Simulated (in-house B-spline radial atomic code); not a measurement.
**Cf⁶⁺: [Xe] 4f14 (5d3/2)3 (5d5/2)6 (5f5/2)5 (5f7/2)1 6s2 6p6 (9d5/2)1 (an excited or competing configuration)**

All numbers are computed (Dirac-Hartree-Fock, average of the jj configuration; Fermi nucleus of rms radius 5.84348 fm) with a radial B-spline atomic code at the basis-set limit, not measured.

Effective charges: Z_r = [3n² - l(l+1)]/(2<r>) from the radius, Z_e = n√(-2ε) from the energy, and Slater's rules. Values are occupation-weighted means over j. An effective charge above Z reflects the relativistic contraction of the inner shells.

```csv
shell,electrons,ε (eV),<r> (bohr),Z_r,Z_e,Slater
1s,2,-136090,0.0124,120.96,100.01,97.70
2s,2,-26338,0.05115,117.31,88.00,93.85
2p,6,-21920,0.04843,103.24,80.28,93.85
3s,2,-6955.7,0.1335,101.13,67.83,86.75
3p,6,-5712.1,0.1381,90.48,61.47,86.75
3d,10,-4511.7,0.1279,82.07,54.63,76.85
4s,2,-1966,0.2884,83.21,48.08,70.25
4p,6,-1548.6,0.3104,74.11,42.67,70.25
4d,10,-1096.7,0.3238,64.86,35.91,58.85
4f,14,-664.9,0.3152,57.10,27.96,47.45
5s,2,-546.78,0.5906,63.50,31.70,40.35
5p,6,-407.74,0.6584,55.43,27.37,40.35
5d,9,-248.36,0.7621,45.27,21.36,27.20
6s,2,-160.35,1.229,43.95,20.60,16.00
6p,6,-117.84,1.424,37.21,17.66,16.00
5f,6,-111.04,0.9718,32.41,14.28,19.25
9d,1,-16.449,8.354,14.18,9.90,7.00
```

The least bound orbital is 9d5/2 at -16.45 eV, and it is also the most diffuse (<r> = 8.354 bohr). The part-filled 5d shell lies below the filled 6p shell in orbital energy.

For the 1s electron the small component carries 14.8 % of the norm, the zero-frequency Breit interaction raises the level by 639.4 eV, self-energy by 455.3 eV, and vacuum polarisation lowers it by 125.2 eV.

Time and hardware: the run behind this needed 1.6 s (wall time) on one thread (processor not recorded).
